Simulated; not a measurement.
Calculated with an electronic-structure code (gas phase, PBE0-D4/def2-TZVP geometries, no zero-point term in ΔE). CCSD(T)/CBS adds triple-zeta CCSD(T) − MP2 to the extrapolated MP2 energy (def2 sets, frozen cores). This one scheme is used for every species. Double bonds are as drawn, so ΔE can hold a change between cis and trans. DFT in def2-TZVPP. B3LYP here is the variant with VWN-RPA as its local correlation; programs differ in this. One conformer a species, not always the lowest.

Consider the formal exchange of groups at a C–S bond: `C/N=C(\C)S` + `BO` → `C/N=C(\C)BO` + H₂S.

`C/N=C(\C)S`:

Z-matrix (Å, degrees):
```
C
N 1 1.445
H 1 1.097 2 112.3
H 1 1.090 2 109.1 3 119.6
H 1 1.097 2 112.1 3 -120.9
C 2 1.262 1 118.3 3 59.1
S 6 1.764 2 120.1 1 179.9
C 6 1.501 2 126.6 1 -0.0
H 7 1.343 6 94.8 2 0.0
H 8 1.089 6 112.2 2 179.8
H 8 1.093 6 110.0 2 58.8
H 8 1.093 6 109.9 2 -59.2
```

`BO`:

Z-matrix (Å, degrees):
```
B
O 1 1.348
H 1 1.196 2 116.8
H 1 1.202 2 120.7 3 -180.0
H 2 0.961 1 113.5 3 180.0
```

`C/N=C(\C)BO`:

Cartesian coordinates in Å:
```
C 0.071 0.622 2.050
N 0.836 0.098 0.946
C 0.242 -0.109 -0.169
C -1.218 0.161 -0.407
B 1.157 -0.680 -1.308
O 0.592 -0.925 -2.515
H -0.372 1.597 1.810
H 0.715 0.741 2.921
H -0.759 -0.044 2.321
H -1.504 -0.091 -1.428
H -1.454 1.215 -0.229
H -1.840 -0.420 0.282
H 2.321 -0.893 -1.115
H 1.213 -1.272 -3.160
```

H₂S:

Z-matrix (Å, degrees):
```
S
H 1 1.341
H 1 1.341 2 92.3
```

```tsv
level	ΔE (kJ/mol)	difference from CCSD(T)/CBS
PBE-D4	-24.5	9.1
ωB97X-V	-30.0	3.6
ωB97M-V	-32.4	1.2
B2PLYP	-29.0	4.6
r2SCAN	-26.8	6.8
B3LYP	-29.5	4.1
HF/def2-TZVPP	-35.2	-1.6
MP2/def2-TZVPP	-27.3	6.3
CCSD(T)/def2-TZVPP	-34.8	-1.2
MP2/CBS(def2)	-26.1	7.5
CCSD(T)/CBS	-33.6	0
```

Largest T1 diagnostic among the species: 0.014.

From PBE to PBE0 (25 % exact exchange), in def2-TZVPP and without D4, ΔE moves by −3.2 kJ/mol.

CCSD(T)/CBS has its own doubt, a few kJ/mol and more with outer-core shells, so smaller differences from it don't rank the levels.

Wall times of runs on species here (3 to 14 atoms): PBE-D4/def2-TZVPP single point (4 runs), 0.2 to 5.5 s each; PBE0-D4/def2-TZVPP single point (4 runs), 0.25 to 5.5 s each; wB97X-V/def2-TZVPP single point (4 runs), 0.45 to 10 s each; wB97M-V/def2-TZVPP single point (4 runs), 0.7 to 15 s each; PBE0-D4/def2-TZVP relaxation (4 runs), 0.6 to 39 s each; CCSD(T)/def2-TZVPP single point (4 runs), 0.3 s to 11 min each. They ran on 2 to 4 threads of Arm Neoverse V1 or Intel Xeon Platinum 8375C (where recorded). Some hosts were shared, and the program was a development build.
